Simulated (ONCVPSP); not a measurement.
**Pseudopotential generation for Mo (Z = 42): ONCV, PBE, scalar-relativistic.**

ONCVPSP 4.0.1 was run on this input:

```
# ATOM AND REFERENCE CONFIGURATION
# atsym  z   nc   nv     iexc    psfile
  Mo 42.00    6    4        4      upf
#
#   n    l    f
    1    0    2.00
    2    0    2.00
    2    1    6.00
    3    0    2.00
    3    1    6.00
    3    2   10.00
    4    0    2.00
    4    1    6.00
    4    2    5.00
    5    0    0.75
#
# PSEUDOPOTENTIAL AND OPTIMIZATION
# lmax
    2
#
#   l,   rc,      ep,       ncon, nbas, qcut
    0    2.10    0.00    4    9    5.10
    1    0.40    0.00    4    7   16.80
    2    1.65    0.00    4    9    5.70
#
# LOCAL POTENTIAL
# lloc, lpopt,  rc(5),   dvloc0
    4    5    0.30    0.00
#
# VANDERBILT-KLEINMAN-BYLANDER PROJECTORs
# l, nproj, debl
    0    2    3.80
    1    1    0.70
    2    1    2.60
#
# MODEL CORE CHARGE
# icmod, fcfact, rcfact
    3    1.75    1.05
#
# LOG DERIVATIVE ANALYSIS
# epsh1, epsh2, depsh
   -4.00    5.00    0.02
#
# OUTPUT GRID
# rlmax, drl
    6.00    0.01
#
# TEST CONFIGURATIONS
# ncnf
    4
# nvcnf
#   n    l    f
    4
    4    0    2.00
    4    1    6.00
    4    2    5.00
    5    0    1.00
#
    4
    4    0    2.00
    4    1    6.00
    4    2    5.00
    5    0    0.00
#
    4
    4    0    2.00
    4    1    6.00
    4    2    4.00
    5    0    0.00
#
    4
    4    0    2.00
    4    1    6.00
    4    2    5.00
    5    0    0.50
#
```

Command:

```bash
oncvpsp.x < Mo.dat > Mo.out
```

Resulting log (shortened: citation, most of the input echo, consistency checks and plot data are left out):

```
[... start of the log left out ...]

 for l=   1

    Fraction of norm inside rc  0.052817
    Optimizing pswf for qcut=  16.78 a_B^-1,  ecut= 140.86 Ha
    Residual kinetic energy error=  7.54D-03 Ha

    Energy error per electron        Cutoff
         Ha          eV             Ha
         0.01000     0.27211       95.60
         0.00100     0.02721      654.08
         0.00010     0.00272      882.25
         0.00001     0.00027     1008.81

Calculating optimized projector #   1

 for l=   2

    Fraction of norm inside rc  0.449360
    Optimizing pswf for qcut=   5.71 a_B^-1,  ecut=  16.29 Ha
    Residual kinetic energy error=  1.63D-03 Ha

    Energy error per electron        Cutoff
         Ha          eV             Ha
         0.01000     0.27211       13.01
         0.00100     0.02721       17.68
         0.00010     0.00272       93.45
         0.00001     0.00027      114.71

Construct Vanderbilt / Kleinmman-Bylander projectors

B matrix Hermiticity error, ll=   0
   1   2    1.9020E-04

  Orthonormal projector coefficients  4.6257E+01  1.2111E+00
oncvpsp: lschvkbb ERROR   2   1 100
```

The run stopped because the bound-state solver with the separable projectors failed.

The run took about 0.7 s on one core of a shared server CPU.
